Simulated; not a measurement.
Reactions of CH₅AlBClO (`O[B]([AlH2])CCl`).

Gas-phase electronic energies from the program, PBE0-D4/def2-TZVP geometries. CCSD(T)/CBS is the MP2 limit (def2-TZVPP, def2-QZVPP) plus CCSD(T) − MP2 in def2-TZVPP, frozen cores. This one scheme is used for every species, atoms too. Double bonds are as drawn, so ΔE can hold a change between cis and trans. DFT in def2-TZVPP. No spin–orbit coupling; open shells (•) take unrestricted orbitals. Spin–orbit coupling would lower the free atoms: a little for Al, B, C, Cl, O. Bonds to Ge, Se are less sure, by a few kJ/mol each and by 10 to 20 or more in all where they break to atoms, as the def2 sets lack core-valence functions. Scalar relativity is left out up to krypton. One conformer a species, not always the lowest. Close contacts that the SMILES don't draw, and that count in the energies: Cl···Al 2.60 Å in `O[B]([AlH2])CCl`; Cl···B 2.18 Å in `[AlH2][BH]CCl`.

| reaction | CCSD(T)/CBS(def2) (kJ/mol) |
| --- | --- |
| `O[B]([AlH2])CCl` + `CCCl` → `CC(Cl)CCl` + `O[BH][AlH2]` | 53 |
| `O[B]([AlH2])CCl` + `O[SiH2]S` → `[AlH2][O][SiH2]S` + `OBCCl` | ? |
| `O[B]([AlH2])CCl` + `[AlH2][SeH]` → `Cl[CH2][AlH][SeH]` + `O[BH][AlH2]` | 32 |
| `O[B]([AlH2])CCl` + NH₃ → `[NH2][AlH2]` + `OBCCl` | ? |
| `O[B]([AlH2])CCl` + `CC(=N)O` → `C/C(O)=[N]\[AlH2]` + `OBCCl` | -122 |
| `O[B]([AlH2])CCl` + H₂ → `[AlH2][BH]CCl` + H₂O | 130 |
| `O[B]([AlH2])CCl` + H₂ → `O[BH][AlH2]` + `CCl` | 11 |
| `O[B]([AlH2])CCl` → Al• + B• + C• + Cl• + 5 H• + O• | ? |
| `O[B]([AlH2])CCl` + `C/N=C/[SeH]` → `C/N=C\[Se][AlH2]` + `OBCCl` | -156 |
| `O[B]([AlH2])CCl` + GeH₄ → `O[B]([GeH3])CCl` + `[AlH3]` | -5 |

Fill in the missing values. (Estimate.)

The calculation gave: `O[B]([AlH2])CCl` + `O[SiH2]S` → `[AlH2][O][SiH2]S` + `OBCCl`: -195.1 kJ/mol; `O[B]([AlH2])CCl` + NH₃ → `[NH2][AlH2]` + `OBCCl`: -129.7 kJ/mol; `O[B]([AlH2])CCl` → Al• + B• + C• + Cl• + 5 H• + O•: +3407.4 kJ/mol.

Largest T1 diagnostic: 0.018, for Al•.

Wall times of runs on species here (2 to 11 atoms): PBE0-D4/def2-TZVPP single point (22 runs), 0.05 to 5 s each; PBE0-D4/def2-TZVP relaxation (22 runs), 0.15 s to 3.3 min each; MP2/def2-QZVPP single point (15 runs), 3.4 to 33 s each; CCSD(T)/def2-TZVPP single point (22 runs), 0.1 s to 4.5 min each. They ran on 2 to 4 threads of various AMD EPYC, Arm Neoverse and Intel Xeon processors (where recorded). Some hosts were shared, and the program was a development build.
